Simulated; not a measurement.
Cost and result up the ladder for NiH2(phosphinine)2 (C10H12NiP2) (25 atoms). The state is a singlet with charge 0. Geometry: PBE-D4/def2-SVP.

```csv
atom,x (Å),y (Å),z (Å)
Ni1,1.261,-1.353,0.336
H2,2.579,-2.229,0.344
H3,1.973,-2.661,0.870
P4,-0.664,-1.388,1.165
C5,-2.099,-2.196,0.587
C6,-3.356,-2.081,1.190
C7,-3.610,-1.304,2.334
C8,-2.602,-0.570,2.983
C9,-1.270,-0.527,2.557
H10,-1.991,-2.827,-0.309
H11,-4.198,-2.635,0.741
H12,-4.634,-1.270,2.736
H13,-2.877,0.009,3.881
H14,-0.547,0.083,3.122
P15,1.689,0.295,-0.886
C16,2.242,1.887,-0.433
C17,2.425,2.937,-1.338
C18,2.180,2.835,-2.719
C19,1.733,1.643,-3.317
C20,1.484,0.462,-2.611
H21,2.453,2.058,0.635
H22,2.782,3.904,-0.944
H23,2.343,3.719,-3.354
H24,1.571,1.639,-4.408
H25,1.131,-0.426,-3.161
```

The program on 6 threads of Intel Xeon on a shared host. Times are rough, and most runs start from the orbitals of an earlier one. No level here is sound enough to serve as a yardstick. Binding counts from free atoms at the same level (Ni triplet, H doublet, P quartet, C triplet; other spins of the atoms weren't run), without zero-point energy or a counterpoise term.

The 6-31G sets use Cartesian d functions. B3LYP takes the VWN-RPA correlation. In the singlet, H2 and H3 lie 0.91 Å apart (atoms count from 1), so these atoms are partly bonded to each other.

Run but left out: HF/STO-3G, HF/6-31G (restricted singlet, unstable in another Hartree–Fock run and untested here); MP2/def2-SVP (restricted singlet, unstable towards broken spin symmetry).

| level | functions | binding energy per atom (eV) | remarks |
| --- | --- | --- | --- |
| PBE-D4/def2-SVP | 267 | 4.74 | restricted SCF unstable in HF |
| PBE-D4/def2-TZVP | 501 | 4.68 | restricted SCF unstable in HF |
| PBE0-D4/def2-TZVP (with forces) | 501 | 4.53 | restricted SCF unstable in HF |
| B3LYP-D4/6-31G | 169 | 4.31 | restricted SCF unstable in HF |
| PBE0-D4/def2-SVP | 267 | 4.57 | restricted SCF unstable in HF |
| r2SCAN-D4/def2-TZVP | 501 | 4.54 | restricted SCF unstable in HF |

(1) Estimate how long each takes.

Results:

(1) PBE-D4/def2-SVP 4 s; B3LYP-D4/6-31G 4.6 s; PBE0-D4/def2-SVP 7 s; PBE-D4/def2-TZVP 8 s; r2SCAN-D4/def2-TZVP 14 s; PBE0-D4/def2-TZVP (with forces) 41 s. On shared hardware such times vary by a factor of up to 3.
